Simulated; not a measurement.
Input (B2PLYP/def2-TZVPD):

Input:
```yaml
crystal:
  periodic: [false, false, false]
  atoms:
    - {symbol: In, position_ang: [0.62818922, 0.31002131, 0.21494592]}
    - {symbol: Br, position_ang: [-0.77838622, 1.45236822, -1.56851971]}
    - {symbol: Br, position_ang: [-0.10107869, -1.88639804, 1.26759542]}
basis:
  gaussian:
    orbitals: def2-TZVPD
hamiltonian:
  xc: {name: B2PLYP}
total_charge: -1
magnetization: {spin_polarized: false}
correlation: {electrons: outside_noble_gas}
```

End of the output:

```
integrals: 0.24 GiB planned
1236 factors; integrals over basis functions are off by at most 8.8e-4 eV
mean field: 1.03 GiB planned
mean field evaluation 1: about -145237.8668 eV, gradient 1.5e1 eV
mean field evaluation 2: about -145237.9161 eV, gradient 1.5e1 eV
mean field evaluation 4: about -145238.2197 eV, gradient 1.1e0 eV
mean field evaluation 8: about -145238.2247 eV, gradient 2.8e-2 eV
mean field evaluation 16: about -145238.2247 eV, gradient 1.2e-5 eV
mean field -145238.22468747 eV, -5337.4063112600 hartree, gradient 5.5e-6 eV, S^2 0.000000; 0 other end points of the search recorded, 0 dependent functions left out
37 core orbitals not correlated
reference -145238.22482307 eV, -5337.4063162432 hartree; 9, 9 occupied and 124, 124 virtual orbitals, 1236 factors
second order -12.87473620 eV of doubles, -0.00000000 eV of singles
Total energy: -145241.70100185 eV, -5337.5340634570 hartree
```

This state (charge -1, singlet) is run at the relaxed geometry of the species with charge 0 and multiplicity 2.
